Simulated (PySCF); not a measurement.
Molecule: SMILES BC[AsH2], CH₆AsB.

Bonds (- single, = double, # triple, : aromatic): B1-C2, C2-As3. B1 carries H4, H5; C2 carries H6, H7; As3 carries H8, H9.

Frames of a GFN2-xTB Langevin trajectory at 600 K; GIAO PBE0/pcSseg-1 shieldings in PySCF 2.14, gas phase, non-relativistic; equivalent atoms averaged within each frame.

Shifts are taken against calculated references (same method and geometry level): ¹¹B (100.07 ppm) vs BF3·OEt2; TMS for ¹³C (186.93 ppm) and ¹H (31.72 ppm); ⁷⁵As (1988.70 ppm) vs AsH3. The references are static minima.

**Question.** How do the shifts (ppm) fluctuate along the trajectory?

**Answer.** 
| time (fs) | B1 | C2 | As3 | H4/H5 | H8/H9 | H6/H7 |
| --- | --- | --- | --- | --- | --- | --- |
| optimised geometry | 55.4 | 18.5 | -3 | 5.99 | 1.90 | 1.85 |
| 250 | 61.1 | 3.3 | 64 | 6.75 | 2.04 | 2.00 |
| 425 | 57.9 | 5.5 | 84 | 6.68 | 1.87 | 1.88 |
| 625 | 62.6 | 18.9 | 131 | 6.34 | 2.38 | 2.69 |
| 800 | 74.5 | 19.4 | 133 | 7.79 | 2.53 | 2.77 |
| 1000 | 83.0 | 22.0 | 158 | 7.75 | 3.20 | 2.26 |
| mean of frames | 67.8 | 13.8 | 114 | 7.06 | 2.41 | 2.32 |
| standard deviation | 10.5 | 8.7 | 39 | 0.66 | 0.52 | 0.40 |

5 frames give an uncertainty of the mean of about the standard deviation over 2.2 at best, since frames this close in time may not be independent; classical motion lacks zero-point vibration, and the reference would need the same averaging.

Cost: 6 timed runs behind this (PBE0/pcSseg-1 NMR shielding; inputs of 9 atoms) needed 4.8 to 7.7 s of wall time each (median 4.9 s), on one thread of Arm Neoverse V1 or Intel Xeon Platinum 8488C. The hosts were shared with other jobs, which can slow a run.
